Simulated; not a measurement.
These are frozen-core CCSD(T)/def2-TZVPP // B3LYP-D3(BJ)/def2-TZVP in values and carry that method's errors.

Input:
```yaml
crystal:
  periodic: [false, false, false]
  atoms:
    - { symbol: Al, position_ang: [1.83085, -0.447053, 0.093112] }
    - { symbol: C, position_ang: [0.108923, 0.063941, -0.607118] }
    - { symbol: C, position_ang: [-0.832767, 0.933083, 0.230703] }
    - { symbol: C, position_ang: [-1.172282, -0.496236, 0.015676] }
    - { symbol: H, position_ang: [1.935339, -0.711601, 1.652414] }
    - { symbol: H, position_ang: [3.105026, -0.601018, -0.834032] }
    - { symbol: H, position_ang: [0.018802, 0.246011, -1.673383] }
    - { symbol: H, position_ang: [-1.411388, 1.681714, -0.294367] }
    - { symbol: H, position_ang: [-0.511837, 1.239348, 1.218848] }
    - { symbol: H, position_ang: [-1.085209, -1.174437, 0.855725] }
    - { symbol: H, position_ang: [-1.985457, -0.733752, -0.65758] }
basis:
  gaussian: { orbitals: def2-TZVPP }
correlation:
  method: ccsd_t
```

Output:

```
Functional definition: HF
1349 factors; integrals over basis functions are off by at most 1.8e-3 eV
mean field evaluation 1: about -9781.6185 eV, gradient 3.4e1 eV
mean field evaluation 2: about -9781.7953 eV, gradient 3.4e1 eV
mean field evaluation 4: about -9785.0744 eV, gradient 3.7e0 eV
mean field evaluation 8: about -9785.1249 eV, gradient 1.0e-1 eV
mean field evaluation 16: about -9784.1863 eV, gradient 1.7e1 eV
mean field -9785.12499771 eV, -359.5967110699 hartree, gradient 2.0e-6 eV, S^2 0.000000; 0 other end points of the search recorded, 0 dependent functions left out
8 core orbitals not correlated
reference -9785.12499771 eV, -359.5967110699 hartree; 11, 11 occupied and 214, 214 virtual orbitals, 1349 factors
second order -16.10161577 eV of doubles, -0.00000000 eV of singles
cycle   1  -16.70975946 eV  change   -6.1e-1 eV  update   8.3e-2
cycle   2  -17.17318225 eV  change   -4.6e-1 eV  update   2.5e-2
cycle   3  -17.22919971 eV  change   -5.6e-2 eV  update   8.9e-3
cycle   4  -17.22664108 eV  change    2.6e-3 eV  update   2.2e-3
cycle   5  -17.22720686 eV  change   -5.7e-4 eV  update   9.0e-4
cycle   6  -17.22724242 eV  change   -3.6e-5 eV  update   2.5e-4
cycle   7  -17.22712734 eV  change    1.2e-4 eV  update   8.9e-5
cycle   8  -17.22712112 eV  change    6.2e-6 eV  update   3.3e-5
cycle   9  -17.22712186 eV  change   -7.4e-7 eV  update   1.1e-5
perturbative correction -0.70001159 eV, -0.0257249513 hartree
Total energy: -9803.05213116 eV, -360.2555210726 hartree
```

Cost: roughly 4 core-minutes.
